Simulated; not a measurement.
A run for the program: R-CCSD(T)/cc-pVTZ on BH5O (SMILES B.O), atoms moved off the minimum.

Input:
```yaml
crystal:
  periodic: [false, false, false]
  atoms:
    - {symbol: B, position_ang: [0.87180531, 0.09767758, 0.40706809]}
    - {symbol: H, position_ang: [1.19994968, -1.04595924, 0.44115595]}
    - {symbol: H, position_ang: [1.37819928, 0.74820551, -0.44987431]}
    - {symbol: H, position_ang: [0.60835680, 0.58695929, 1.44961770]}
    - {symbol: O, position_ang: [-0.66094756, -0.18466772, -0.26740196]}
    - {symbol: H, position_ang: [-0.58524417, -0.46784053, -1.15056364]}
    - {symbol: H, position_ang: [-1.07029656, 0.73442407, -0.32657244]}
basis:
  gaussian:
    orbitals: cc-pVTZ
magnetization: {spin_polarized: false}
correlation: {method: ccsd_t, electrons: outside_noble_gas}
scf: {lower_state_search: off}
output: {forces: true}
```

The log:

```
WARN dft: RAYON_NUM_THREADS=1 ignored (pool sized by the plan → 1); use --threads N
Functional definition: HF
these checks for a lower state are left out or cut short: starts, cluster_reference, orbital_swaps, neighbouring_geometries, increment
integrals: 0.23 GiB planned
736 factors; integrals over basis functions are off by at most 9.5e-4 eV
mean field: 0.21 GiB planned
mean field evaluation 1: about -2786.4210 eV, gradient 2.7e1 eV
mean field evaluation 2: about -2786.4241 eV, gradient 2.7e1 eV
mean field evaluation 4: about -2788.1163 eV, gradient 3.1e0 eV
mean field evaluation 8: about -2788.1422 eV, gradient 1.4e-4 eV
mean field -2788.14222787 eV, -102.4623370037 hartree, gradient 1.1e-6 eV, S^2 0.000000; 0 other end points of the search recorded, 0 dependent functions left out
2 core orbitals not correlated
reference -2788.14222787 eV, -102.4623370037 hartree; 7, 7 occupied and 121, 121 virtual orbitals, 736 factors
densities: 1.03 GiB planned
second order -10.68214400 eV of doubles, -0.00000000 eV of singles
coupled cluster: 0.63 GiB planned
cycle   1  -11.03677157 eV  change   -3.5e-1 eV  update   6.1e-2
cycle   2  -11.30851631 eV  change   -2.7e-1 eV  update   1.7e-2
cycle   3  -11.34572149 eV  change   -3.7e-2 eV  update   6.8e-3
cycle   4  -11.34212874 eV  change    3.6e-3 eV  update   1.5e-3
cycle   5  -11.34281672 eV  change   -6.9e-4 eV  update   5.7e-4
cycle   6  -11.34279688 eV  change    2.0e-5 eV  update   1.6e-4
cycle   7  -11.34274713 eV  change    5.0e-5 eV  update   5.8e-5
cycle   8  -11.34275730 eV  change   -1.0e-5 eV  update   2.2e-5
cycle   9  -11.34275479 eV  change    2.5e-6 eV  update   6.7e-6
perturbative correction -0.34012719 eV, -0.0124994437 hartree
the calculation of the forces begins
Total energy: -2799.82510985 eV, -102.8916749975 hartree
Atom 0 at     0.871805     0.097678     0.407068 Å, force    -0.229225    -0.841078    -0.487023 eV/Å
Atom 1 at     1.199950    -1.045959     0.441156 Å, force     0.517155    -0.199777     0.186861 eV/Å
Atom 2 at     1.378199     0.748206    -0.449874 Å, force     0.345300     0.383905    -0.049823 eV/Å
Atom 3 at     0.608357     0.586959     1.449618 Å, force    -0.058793     0.337822     0.315210 eV/Å
Atom 4 at    -0.660948    -0.184668    -0.267402 Å, force    -1.498218     2.758839     1.775779 eV/Å
Atom 5 at    -0.585244    -0.467841    -1.150564 Å, force     0.322672    -0.663186    -1.824743 eV/Å
Atom 6 at    -1.070297     0.734424    -0.326572 Å, force     0.601109    -1.776524     0.083739 eV/Å
Dipole moment:    -0.671268     0.127955    -0.555755 e Å
Checks for a lower state left out: starts, cluster_reference, orbital_swaps, neighbouring_geometries, increment
```

The calculation finished and met its thresholds.

Cost: around 70 core-seconds (rough).
